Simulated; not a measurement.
Saddle point of CH10N2Si, singlet (CH₈N₂Si ([CH3][NH][SiH2][NH2]) + H₂ → SiNH₅ ([NH2][SiH3]) + CH₅N ([CH3][NH2]); bonds formed: Si1–H8, N2–H7; bonds broken: Si1–N2, H7–H8), PBE0-D4/def2-TZVP structure:

| atom | x (Å) | y (Å) | z (Å) |
| --- | --- | --- | --- |
| Si1 | 0.2726 | 0.3879 | 1.0607 |
| N2 | 0.6078 | -0.6016 | -0.5042 |
| C3 | -0.0963 | -0.2054 | -1.7148 |
| H4 | 0.2299 | 1.8354 | 0.7434 |
| H5 | 0.8464 | -0.3285 | 2.2250 |
| N6 | -1.4262 | 0.1351 | 1.3466 |
| H7 | 1.6522 | -0.1044 | -0.2327 |
| H8 | 2.1054 | 0.6024 | 0.5866 |
| H9 | 0.5749 | -1.6027 | -0.3482 |
| H10 | -1.1796 | -0.2760 | -1.5752 |
| H11 | 0.2005 | -0.8241 | -2.5633 |
| H12 | 0.1548 | 0.8314 | -1.9463 |
| H13 | -2.1360 | 0.7786 | 1.0423 |
| H14 | -1.8062 | -0.6284 | 1.8802 |

Energies are electronic, without zero-point energy. Barriers and step energies count from the start structure reached by relaxing down the imaginary mode; all methods use the PBE0-D4 structures, on which another method's saddle can fall below an end. Basis: def2-TZVPP, with def2-QZVPP for the basis limit; cores frozen in the correlated methods. B3LYP uses VWN-RPA correlation. Extrapolation: Hartree–Fock as exp(−7.88 √X), correlation as X^−2.97.

```tsv
method	barrier (kcal/mol)	step energy (kcal/mol)
SPW92	?	5.12
PBE-D4	40.56	5.05
BLYP-D4	?	6.16
r2SCAN-D4	44.11	6.32
B97M-V	44.91	4.98
PBE0-D4	43.24	4.87
B3LYP-D4	47.44	5.76
r2SCAN0-D4	45.71	5.98
BHLYP-D4	50.91	5.53
CAM-B3LYP-D4	48.09	5.58
wB97X-V	47.86	5.52
wB97M-V	47.27	6.29
B2PLYP	49.63	5.53
PBE-QIDH	46.88	5.60
RPA on PBE	49.35	4.76
HF	?	3.64
MP2	49.53	7.32
CCSD	50.91	5.06
CCSD(T)	49.31	5.57
```

Task: Fill in the withheld barriers. (An estimate is asked for; the value comes from the calculation.)

Result: By the calculation: BLYP-D4 45.64; SPW92 32.81; HF 61.00 kcal/mol. Each is the energy of the saddle less that of the start structure, by the same method.

For comparison, the barrier by CCSD(T) at an estimated basis limit (MP2 extrapolated from triple and quadruple zeta, plus CCSD(T) − MP2 in triple zeta) is 49.20 kcal/mol.

No T1 diagnostic of these runs exceeds 0.011.

Labels in which every atom is bracketed show which atoms are joined, not bond orders.

For scale, one of the runs: CCSD(T)/def2-TZVPP, 275 basis functions, launched by `dft run in.yaml --threads 8 --pin off --events-out ev --progress --plain --max-ram 19148MiB`. Hardware: 8 CPU threads of an Arm Neoverse V2, shared host. Wall time 82 s; peak host memory 7.6 GiB.
